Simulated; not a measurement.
Pulling on the B1–H2 bond in BH6N (SMILES B.N) (multiplicity 1 held, fragments rigid). Energies count from the point at 1.208 Å.
Geometry at that point (charge 0, multiplicity 1):
```csv
atom,x (Å),y (Å),z (Å)
B,0.2411,0.7165,0.5414
H,1.0605,0.2665,1.3068
H,0.6902,1.5428,-0.2170
H,-0.7851,1.0601,1.0786
N,-0.1889,-0.5612,-0.4241
H,-0.5824,-1.3176,0.1283
H,0.6167,-0.9253,-0.9248
H,-0.8834,-0.2803,-1.1103
```

R- and RO- levels are restricted; in cc, def2 and unpolarised 6-31G sets they are followed outwards from rest. Unrestricted levels (U-) break spin symmetry where that is lower. Active spaces are followed from a long bond inwards. Levels need not reach the same state.

Cores are frozen in the correlated methods.

Programs: an electronic-structure code. Each number belongs to the level named beside it.

Energies in kcal/mol.

| R (Å) | U-SCS-MP2/cc-pVDZ | R-CCSD/cc-pVDZ | CASSCF(2,2)/cc-pVDZ | SC-NEVPT2 on CASSCF(2,2)/cc-pVDZ | FIC-MRCISD on CASSCF(2,2)/cc-pVDZ | FIC-MRCISD+Q on CASSCF(2,2)/cc-pVDZ |
|---|---|---|---|---|---|---|
| 0.967 | 26.5 | 26.6 | 28.3 | 27.3 | 26.8 | 26.6 |
| 1.087 | 5.9 | 6.0 | 6.9 | 6.4 | 6.1 | 6.0 |
| 1.208 | 0.0 | 0.0 | 0.0 | 0.0 | 0.0 | 0.0 |
| 1.329 | 2.2 | 2.1 | 1.1 | 1.7 | 1.9 | 2.0 |
| 1.450 | 8.9 | 8.6 | 6.4 | 7.8 | 8.2 | 8.4 |
| 1.631 | 22.6 | 22.0 | 18.0 | 20.5 | 21.1 | 21.6 |
| 1.812 | 37.7 | 36.4 | 30.6 | 34.2 | [?] | 35.8 |
| 2.114 | 66.5 | 58.7 | 50.1 | 55.2 | [?] | 57.3 |
| 2.416 | 87.2 | 76.7 | 65.8 | 71.8 | 73.2 | 74.3 |
| 2.779 | 97.7 | 92.5 | 79.2 | 85.7 | [?] | 88.6 |
| 3.262 | 102.6 | 105.4 | 89.0 | 95.8 | 97.6 | 98.9 |
| 3.866 | 104.2 | 112.5 | 93.3 | 100.4 | 102.1 | 103.5 |

Q: Fill in the missing entries.

A: 
- 1.812, FIC-MRCISD on CASSCF(2,2)/cc-pVDZ: 35.1
- 2.114, FIC-MRCISD on CASSCF(2,2)/cc-pVDZ: 56.3
- 2.779, FIC-MRCISD on CASSCF(2,2)/cc-pVDZ: 87.3

Doubts at one or more of the structures used: a spin-contaminated determinant (U-SCS-MP2/cc-pVDZ); a restricted determinant that unrestricted orbitals would lower (R-CCSD/cc-pVDZ); other coupled-cluster roots lie near (R-CCSD/cc-pVDZ); T1 above 0.05 (R-CCSD/cc-pVDZ).
